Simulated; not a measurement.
Sc4+, 17 electrons, occupied as [Ne] 3s2 3p4.75 4f0.25 (fractional occupations, a model configuration).

All-electron calculation, Dirac Kohn-Sham, AM05, spin-unpolarised, spherical densities, point nucleus; open shells fill j = l - 1/2 first. Program: a radial shooting solver on a logarithmic mesh with Libxc functionals.

Energy parts (eV):
part                      energy
total                 -20613.098
kinetic                20789.253
electron-nucleus      -48074.639
Hartree                 7640.827
exchange-correlation    -968.538

Orbitals (lengths in bohr, moments of r in powers of bohr; r(max) is where P^2 peaks):
[
 {"orbital": "1s1/2", "occ.": "2", "eigenvalue (eV)": "-4446.703", "r(max)": "0.04788", "small-component weight": "5.63e-03"},
 {"orbital": "2s1/2", "occ.": "2", "eigenvalue (eV)": "-533.2606", "r(max)": "0.2840", "small-component weight": "9.64e-04"},
 {"orbital": "2p1/2", "occ.": "2", "eigenvalue (eV)": "-451.1735", "r(max)": "0.2308", "small-component weight": "9.44e-04"},
 {"orbital": "2p3/2", "occ.": "4", "eigenvalue (eV)": "-446.5338", "r(max)": "0.2329", "small-component weight": "9.35e-04"},
 {"orbital": "3s1/2", "occ.": "2", "eigenvalue (eV)": "-108.2809", "r(max)": "0.9083", "small-component weight": "2.14e-04"},
 {"orbital": "3p1/2", "occ.": "2", "eigenvalue (eV)": "-86.4614", "r(max)": "0.9317", "small-component weight": "1.91e-04"},
 {"orbital": "3p3/2", "occ.": "2.75", "eigenvalue (eV)": "-85.8613", "r(max)": "0.9372", "small-component weight": "1.89e-04"},
 {"orbital": "3d3/2", "occ.": "0", "eigenvalue (eV)": "-52.6335", "r(max)": "0.9332", "small-component weight": "1.33e-04"},
 {"orbital": "3d5/2", "occ.": "0", "eigenvalue (eV)": "-52.5731", "r(max)": "0.9345", "small-component weight": "1.33e-04"},
 {"orbital": "4s1/2", "occ.": "0", "eigenvalue (eV)": "-36.8508", "r(max)": "2.303", "small-component weight": "5.89e-05"},
 {"orbital": "4f5/2", "occ.": "0.25", "eigenvalue (eV)": "-16.9060", "r(max)": "3.312", "small-component weight": "2.07e-05"},
 {"orbital": "4f7/2", "occ.": "0", "eigenvalue (eV)": "-16.9052", "r(max)": "3.313", "small-component weight": "2.07e-05"}
]

The highest occupied level is 4f5/2 at -16.906 eV. The configuration is held as typed, so some empty levels lie below it. The density falls to 0.001 e/bohr^3 at r = 2.83 bohr. Summed over all electrons, <r^2> = 13.70 bohr^2, which gives a Langevin (diamagnetic) susceptibility term of -10.9 x 10^-6 cm^3/mol.

The run behind this took 0.08 s on one thread of Arm Neoverse V2. The host was shared with other jobs, which can slow a run.
